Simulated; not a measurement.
All-electron atom: Hs- in [Rn] 5f14 6d7 7s2. Method: scalar-relativistic Kohn-Sham, r2SCAN, spin-unpolarised, spherical densities, finite nucleus; meta-GGA in the generalised Kohn-Sham scheme; Fermi nuclear charge, rms radius 5.97 fm (estimated from 0.836 A^(1/3) + 0.57 fm); hard spherical wall at 3 bohr; computed with a radial shooting solver on a logarithmic mesh with Libxc functionals.

Normalised radial functions P(r) = r R(r), r in bohr:

r	7p	6f
0.001229	0.0054	0.0000
0.001408	0.0066	0.0000
0.001626	0.0082	0.0000
0.001863	0.0101	0.0000
0.002152	0.0126	0.0000
0.002465	0.0154	0.0000
0.002825	0.0188	0.0000
0.003262	0.0232	0.0000
0.003737	0.0282	0.0000
0.004316	0.0345	0.0000
0.004945	0.0417	0.0000
0.005665	0.0501	0.0000
0.006543	0.0605	0.0000
0.007496	0.0718	0.0001
0.008657	0.0854	0.0001
0.009918	0.0995	0.0002
0.01136	0.1146	0.0003
0.01312	0.1310	0.0005
0.01503	0.1460	0.0008
0.01736	0.1599	0.0013
0.01989	0.1694	0.0021
0.02297	0.1731	0.0033
0.02632	0.1681	0.0052
0.03016	0.1523	0.0080
0.03483	0.1214	0.0125
0.0399	0.0775	0.0188
0.04608	0.0166	0.0284
0.05279	-0.0510	0.0412
0.06048	-0.1213	0.0585
0.06985	-0.1868	0.0827
0.08003	-0.2263	0.1116
0.09242	-0.2294	0.1482
0.1059	-0.1856	0.1870
0.1223	-0.0887	0.2288
0.1401	0.0382	0.2635
0.1605	0.1733	0.2865
0.1854	0.2846	0.2891
0.2124	0.3204	0.2626
0.2453	0.2571	0.1977
0.281	0.1036	0.1010
0.3219	-0.1059	-0.0235
0.3718	-0.3204	-0.1709
0.426	-0.4417	-0.3043
0.4919	-0.4234	-0.4142
0.5636	-0.2536	-0.4672
0.6457	0.0261	-0.4579
0.7457	0.3559	-0.3773
0.8544	0.6029	-0.2407
0.9867	0.7090	-0.0454
1.13	0.6193	0.1715
1.306	0.3295	0.4169
1.496	-0.0748	0.6435
1.714	-0.5146	0.8365
1.979	-0.8808	0.9506
2.267	-0.9755	0.8939
2.619	-0.6657	0.5674
3	0.0000	0.0000

7p (empty): eigenvalue 58.873 eV, 5 radial nodes at r = 0.0477, 0.135, 0.301, 0.638, 1.46 bohr, <r> = 1.88 bohr, 90 % of the charge inside 2.54 bohr. 6f (empty): eigenvalue 67.157 eV, 2 radial nodes at r = 0.314, 1.02 bohr, <r> = 1.90 bohr, 90 % of the charge inside 2.48 bohr.

Timing: the calculation behind this took 0.16 s of wall time on one thread of Arm Neoverse V2. The host was shared, so the time is rough.
